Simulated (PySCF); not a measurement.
(Cl2In-mu-OMe)2, C₂H₆Cl₄In₂O₂.
Bonds: In1–Cl2, In1–Cl3, In1–O4, In1–O9, O4–C5, O4–In6, In6–Cl7, In6–Cl8, In6–O9, O9–C10. Hydrogens: H11, H12, H13 on C5; H14, H15, H16 on C10.

The calculation used PBE0-D3(BJ)/def2-SVP geometry optimisation, gas phase, def2 core potentials past Kr (PySCF).

(1) How far are the bound atoms from In1?

(2) List the angles at In1.

(3) Describe the arrangement about In1 in numbers.

(4) What are the other bond lengths?

(5) Give some angles away from the centre.

(6) What are the rotational constants (commonest isotopes, rigid rotor)?

Answers

(1) 4 atoms: O4 2.127 Å, O9 2.129 Å, Cl3 2.322 Å, Cl2 2.330 Å. The nearest atom not counted as bound is C10, at 3.14 Å.

(2) 
```tsv
angle	degrees	distance of the outer atoms (Å)
Cl2–In1–Cl3	120.7	4.04
Cl3–In1–O4	114.9	3.75
Cl3–In1–O9	113.6	3.73
Cl2–In1–O4	111.2	3.68
Cl2–In1–O9	110.0	3.65
O4–In1–O9	78.8	2.70
```

(3) Angles from 78.8° to 120.7°; τ4 = (360° − α − β)/141° = 0.88 with α and β the two widest (0 for a square, 1 for a tetrahedron).

(4) O4–C5, O9–C10 1.417 Å. (A selection.)

(5) In1–O4–C5 126.9°, In1–O4–In6 101.1°, C5–O4–In6 124.2°, Cl7–In6–Cl8 127.1°, Cl7–In6–O9 106.9°, In6–O9–C10 122.1°.

(6) A = 576.3, B = 259.9, C = 222.7 MHz: an asymmetric top.

Point group: near C2v, missed by 0.28 Å at most; the miss may be what the optimiser left on a soft mode. Charge 0, singlet. No PBE0-D3(BJ)/def2-SVP frequencies stand behind this structure, so it isn't proved a minimum.

One conformer stands for the species.

Time and hardware: the PBE0-D3(BJ)/def2-SVP geometry optimisation behind this (16 atoms in its input) took 10 min of wall time on one thread of Arm Neoverse V1, with a peak memory of 1.4 GiB. The host was shared, so the time is rough.
